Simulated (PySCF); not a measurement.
B(H)2(F)(HNMe2) (C₂H₉BFN), SMILES FB.N(C)C (of its parts, which are bonded in the computed structure), neutral, multiplicity 1.

Geometry optimised at PBE-D3(BJ)/def2-SVP. The structure was generated by enumeration; whether it is a known compound was not checked.

Computed with PBE-D3(BJ)/def2-SVP run with PySCF.

Frequencies are harmonic and unscaled.

```json
[
 {"mode": "1", "ν (cm⁻¹)": "106", "IR (km/mol)": "0.6", "Raman (Å⁴/amu)": "0.2", "depolarisation": "0.73", "moving atoms (share of kinetic energy)": "H 35 %, F 27 %, B 19 %, C 15 %"},
 {"mode": "2", "ν (cm⁻¹)": "210", "IR (km/mol)": "0.5", "Raman (Å⁴/amu)": "0.2", "depolarisation": "0.74", "moving atoms (share of kinetic energy)": "H 86 %"},
 {"mode": "3", "ν (cm⁻¹)": "223", "IR (km/mol)": "3.6", "Raman (Å⁴/amu)": "0.2", "depolarisation": "0.75", "moving atoms (share of kinetic energy)": "H 42 %, F 26 %, C 22 %"},
 {"mode": "4", "ν (cm⁻¹)": "257", "IR (km/mol)": "2.5", "Raman (Å⁴/amu)": "0.1", "depolarisation": "0.68", "moving atoms (share of kinetic energy)": "H 85 %"},
 {"mode": "5", "ν (cm⁻¹)": "330", "IR (km/mol)": "4.4", "Raman (Å⁴/amu)": "0.7", "depolarisation": "0.48", "moving atoms (share of kinetic energy)": "C 33 %, H 32 %, B 15 %, F 14 %"},
 {"mode": "6", "ν (cm⁻¹)": "374", "IR (km/mol)": "4.4", "Raman (Å⁴/amu)": "0.4", "depolarisation": "0.75", "moving atoms (share of kinetic energy)": "H 40 %, N 25 %, C 15 %, F 11 %, B 9 %"},
 {"mode": "7", "ν (cm⁻¹)": "436", "IR (km/mol)": "1.8", "Raman (Å⁴/amu)": "1.0", "depolarisation": "0.23", "moving atoms (share of kinetic energy)": "C 31 %, H 30 %, N 22 %, F 14 %"},
 {"mode": "8", "ν (cm⁻¹)": "640", "IR (km/mol)": "55.4", "Raman (Å⁴/amu)": "3.2", "depolarisation": "0.29", "moving atoms (share of kinetic energy)": "B 52 %, N 22 %, H 20 %"},
 {"mode": "9", "ν (cm⁻¹)": "841", "IR (km/mol)": "30.8", "Raman (Å⁴/amu)": "2.8", "depolarisation": "0.55", "moving atoms (share of kinetic energy)": "H 70 %, B 13 %, C 11 %"},
 {"mode": "10", "ν (cm⁻¹)": "914", "IR (km/mol)": "29.5", "Raman (Å⁴/amu)": "7.2", "depolarisation": "0.30", "moving atoms (share of kinetic energy)": "C 40 %, H 39 %, N 18 %"},
 {"mode": "11", "ν (cm⁻¹)": "982", "IR (km/mol)": "8.0", "Raman (Å⁴/amu)": "10.7", "depolarisation": "0.75", "moving atoms (share of kinetic energy)": "H 80 %, B 11 %"},
 {"mode": "12", "ν (cm⁻¹)": "996", "IR (km/mol)": "0.6", "Raman (Å⁴/amu)": "1.1", "depolarisation": "0.75", "moving atoms (share of kinetic energy)": "H 71 %, C 10 %, B 9 %, F 8 %"},
 {"mode": "13", "ν (cm⁻¹)": "1009", "IR (km/mol)": "36.2", "Raman (Å⁴/amu)": "3.5", "depolarisation": "0.75", "moving atoms (share of kinetic energy)": "H 48 %, F 22 %, B 22 %"},
 {"mode": "14", "ν (cm⁻¹)": "1038", "IR (km/mol)": "0.4", "Raman (Å⁴/amu)": "8.1", "depolarisation": "0.75", "moving atoms (share of kinetic energy)": "H 69 %, C 24 %"},
 {"mode": "15", "ν (cm⁻¹)": "1085", "IR (km/mol)": "20.5", "Raman (Å⁴/amu)": "9.0", "depolarisation": "0.75", "moving atoms (share of kinetic energy)": "H 76 %, B 9 %, N 8 %"},
 {"mode": "16", "ν (cm⁻¹)": "1124", "IR (km/mol)": "94.4", "Raman (Å⁴/amu)": "4.9", "depolarisation": "0.73", "moving atoms (share of kinetic energy)": "H 70 %, N 11 %, B 10 %, C 8 %"},
 {"mode": "17", "ν (cm⁻¹)": "1150", "IR (km/mol)": "14.2", "Raman (Å⁴/amu)": "5.1", "depolarisation": "0.75", "moving atoms (share of kinetic energy)": "H 48 %, N 28 %, C 19 %"},
 {"mode": "18", "ν (cm⁻¹)": "1203", "IR (km/mol)": "1.8", "Raman (Å⁴/amu)": "2.1", "depolarisation": "0.13", "moving atoms (share of kinetic energy)": "H 52 %, N 25 %, C 22 %"},
 {"mode": "19", "ν (cm⁻¹)": "1214", "IR (km/mol)": "116.4", "Raman (Å⁴/amu)": "2.0", "depolarisation": "0.75", "moving atoms (share of kinetic energy)": "H 62 %, B 24 %"},
 {"mode": "20", "ν (cm⁻¹)": "1239", "IR (km/mol)": "51.9", "Raman (Å⁴/amu)": "1.9", "depolarisation": "0.66", "moving atoms (share of kinetic energy)": "H 69 %, C 13 %, N 11 %"},
 {"mode": "21", "ν (cm⁻¹)": "1362", "IR (km/mol)": "2.2", "Raman (Å⁴/amu)": "2.3", "depolarisation": "0.72", "moving atoms (share of kinetic energy)": "H 86 %, C 13 %"},
 {"mode": "22", "ν (cm⁻¹)": "1377", "IR (km/mol)": "1.8", "Raman (Å⁴/amu)": "0.3", "depolarisation": "0.68", "moving atoms (share of kinetic energy)": "H 84 %, C 9 %"},
 {"mode": "23", "ν (cm⁻¹)": "1392", "IR (km/mol)": "9.7", "Raman (Å⁴/amu)": "2.2", "depolarisation": "0.61", "moving atoms (share of kinetic energy)": "H 82 %, C 17 %"},
 {"mode": "24", "ν (cm⁻¹)": "1416", "IR (km/mol)": "13.1", "Raman (Å⁴/amu)": "9.4", "depolarisation": "0.75", "moving atoms (share of kinetic energy)": "H 95 %"},
 {"mode": "25", "ν (cm⁻¹)": "1421", "IR (km/mol)": "18.3", "Raman (Å⁴/amu)": "10.8", "depolarisation": "0.75", "moving atoms (share of kinetic energy)": "H 94 %"},
 {"mode": "26", "ν (cm⁻¹)": "1423", "IR (km/mol)": "3.7", "Raman (Å⁴/amu)": "26.5", "depolarisation": "0.74", "moving atoms (share of kinetic energy)": "H 96 %"},
 {"mode": "27", "ν (cm⁻¹)": "1438", "IR (km/mol)": "27.8", "Raman (Å⁴/amu)": "4.8", "depolarisation": "0.66", "moving atoms (share of kinetic energy)": "H 96 %"},
 {"mode": "28", "ν (cm⁻¹)": "2344", "IR (km/mol)": "149.0", "Raman (Å⁴/amu)": "130.0", "depolarisation": "0.07", "moving atoms (share of kinetic energy)": "H 96 %"},
 {"mode": "29", "ν (cm⁻¹)": "2397", "IR (km/mol)": "281.8", "Raman (Å⁴/amu)": "46.3", "depolarisation": "0.73", "moving atoms (share of kinetic energy)": "H 89 %, B 11 %"},
 {"mode": "30", "ν (cm⁻¹)": "2980", "IR (km/mol)": "20.0", "Raman (Å⁴/amu)": "68.1", "depolarisation": "0.06", "moving atoms (share of kinetic energy)": "H 97 %"},
 {"mode": "31", "ν (cm⁻¹)": "2984", "IR (km/mol)": "26.3", "Raman (Å⁴/amu)": "177.0", "depolarisation": "0.03", "moving atoms (share of kinetic energy)": "H 97 %"},
 {"mode": "32", "ν (cm⁻¹)": "3082", "IR (km/mol)": "13.4", "Raman (Å⁴/amu)": "91.0", "depolarisation": "0.70", "moving atoms (share of kinetic energy)": "H 91 %, C 9 %"},
 {"mode": "33", "ν (cm⁻¹)": "3084", "IR (km/mol)": "1.0", "Raman (Å⁴/amu)": "15.8", "depolarisation": "0.71", "moving atoms (share of kinetic energy)": "H 90 %, C 10 %"},
 {"mode": "34", "ν (cm⁻¹)": "3108", "IR (km/mol)": "2.1", "Raman (Å⁴/amu)": "51.3", "depolarisation": "0.72", "moving atoms (share of kinetic energy)": "H 90 %, C 10 %"},
 {"mode": "35", "ν (cm⁻¹)": "3114", "IR (km/mol)": "0.4", "Raman (Å⁴/amu)": "45.0", "depolarisation": "0.70", "moving atoms (share of kinetic energy)": "H 90 %, C 10 %"},
 {"mode": "36", "ν (cm⁻¹)": "3390", "IR (km/mol)": "15.4", "Raman (Å⁴/amu)": "74.4", "depolarisation": "0.20", "moving atoms (share of kinetic energy)": "H 93 %"}
]
```
